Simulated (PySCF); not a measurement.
A mixed set of molecules. Method used: PySCF 2.14.0, density-fitted response routines, TDDFT CAM-B3LYP/def2-SVPD, vertical, gas phase, core orbitals frozen in the response. Geometries: GFN2-xTB; one conformer of each isolated species. Triplets are in the Tamm–Dancoff approximation.

Task: Rank by computed S1–T1 gap, lowest first.
A. `CC1=CP=CP=C1C`
B. `CC#C[C@H](C)NC=O`
C. `FC(F)(F)/P=P\C(F)(F)F`
D. `N(/C=C\C(=C)C)C=O`
E. `Cc1pccpc1C`
F. `[SiH3]N[SiH]1N[SiH2]N1`
G. `C1(C(N)=O)CC=CC1`
H. `C(C(=C)C=C)C(=O)N`

Result: F (0.27 eV), B (0.51 eV), G (1.25 eV), A (1.39 eV), C (1.61 eV), E (1.89 eV), D (2.10 eV), H (2.29 eV).

```csv
SMILES,S1−T1 (eV),S1 (eV),T1 (eV),S1 mainly,T1 mainly,f(S1)
[SiH3]N[SiH]1N[SiH2]N1,0.27,5.85,5.58,H→L (93%),H→L (91%),0.035
CC#C[C@H](C)NC=O,0.51,5.82,5.31,H-2→L+2 (35%),H→L+2 (33%),0.001
NC(=O)C1CC=CC1,1.25,5.63,4.38,H→L (31%),H-1→L (51%),0.000
Cc1cpcpc1C,1.39,4.23,2.84,H→L+1 (55%),H→L (84%),0.010
FC(F)(F)/P=P\C(F)(F)F,1.61,3.60,1.99,H-2→L (99%),H→L (98%),0.000
Cc1pccpc1C,1.89,4.29,2.39,H→L (93%),H→L (96%),0.177
C=C(C)/C=C\NC=O,2.10,5.08,2.97,H→L (97%),H→L (90%),0.850
C=CC(=C)CC(N)=O,2.29,5.60,3.31,H-1→L+2 (33%),H→L (84%),0.084
```

H and L stand for HOMO and LUMO. For `CC#C[C@H](C)NC=O`, `NC(=O)C1CC=CC1`, `Cc1cpcpc1C`, `FC(F)(F)/P=P\C(F)(F)F` and `C=CC(=C)CC(N)=O` the leading configurations of S1 and T1 differ. Singlets come from full response and triplets from the Tamm–Dancoff approximation.

Timing: 8 timed runs behind this (TDDFT CAM-B3LYP/def2-SVPD; inputs of 10 to 17 atoms) took 46 s to 2.2 min of wall time each (median 71 s), on one thread of various Arm Neoverse and Intel Xeon processors (where recorded). Some hosts were shared with other jobs, which can slow a run.
